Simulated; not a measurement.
Values are calculated unless marked as measured or tabulated.
Kinetic energies: the exact non-interacting value of the Kohn-Sham orbitals and orbital-free approximations, in hartree. Species: Hf71+ 1s1; Cn [Rn] 5f14 6d10 7s2. Code: a radial shooting solver on a logarithmic mesh with Libxc functionals. Model: non-relativistic Kohn-Sham, PBE, spin-polarised, spherical densities, point nucleus. Every spin shell is full or empty, so the densities are truly spherical. Functionals are evaluated on that one density, not self-consistently.

functional        Hf71+       Cn
exact           2591.53  40936.4
Thomas-Fermi     2378.5    39245
TF + vW/5        2896.8    41832
LC94             2653.0    40953
Pearson          2534.3    40634
LKT              4219.1    46680
PG1              4029.9    45399
DePristo-Kress   2671.9    40855
Ernzerhof        2769.6    40754

Of two timed runs behind this, the shorter took 0.05 s of wall time and the longer 0.32 s, on one thread (processor not recorded).
